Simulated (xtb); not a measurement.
xtb input:

```bash
xtb mol.xyz --gfn 2 --sp --chrg 0 --uhf 0
```
mol.xyz:
```
12

C     -1.64689942    -0.75780096     0.66812012
C     -0.45192723     0.18576980     0.66047501
O     -0.72986466     1.40683897    -0.00022564
C      0.73744896    -0.44877477    -0.04107498
F      1.81690886     0.38291310    -0.01106905
F      0.45756909    -0.70903630    -1.35158376
H     -1.40281960    -1.70258676     1.15859310
H     -1.97170223    -0.96286638    -0.35165578
H     -2.47648915    -0.30702054     1.21616471
H     -0.11987733     0.37249152     1.69151831
H     -1.51749609     1.79654677     0.39250015
H      1.02526641    -1.39133212     0.43343908
```

Problem. Predict the final energy.

Solution. -23.00489 Eh (GFN2-xTB).
